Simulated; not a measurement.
Coulomb parameter of the 5f shell of neutral fermium in the model configuration [Rn] 5f11 7s2 7p1, as a second difference U = [E(n + 0.25) + E(n - 0.25) - 2 E(n)] / (0.25)^2 with all orbitals relaxed. "Bare": the charge of the atom changes with n. "Screened": the 7p shell takes up the change at fixed total charge, which measures U(5f,5f) + U(7p,7p) - 2 U(5f,7p). Method: scalar-relativistic Kohn-Sham, PBE, spin-unpolarised, spherical densities, finite nucleus; Fermi nuclear charge, rms radius 5.89 fm (estimated from 0.836 A^(1/3) + 0.57 fm); computed with a radial shooting solver on a logarithmic mesh with Libxc functionals.

case                      configuration  E - E(n) (eV)
start                 [Rn] 5f11 7s2 7p1          0.000
bare +0.25         [Rn] 5f11.25 7s2 7p1         -2.759
bare -0.25         [Rn] 5f10.75 7s2 7p1          3.521
screened +0.25  [Rn] 5f11.25 7s2 7p0.75         -2.444
screened -0.25  [Rn] 5f10.75 7s2 7p1.25          2.859

U(bare) = 12.193 eV, U(screened by 7p) = 6.650 eV, against the Slater integral F0(5f,5f) = 23.208 eV with frozen orbitals. The step up makes a negative ion, whose loosely bound charge lowers the bare value.

Time and hardware: 5 timed runs behind this needed 0.15 s of wall time each, on one thread (processor not recorded).
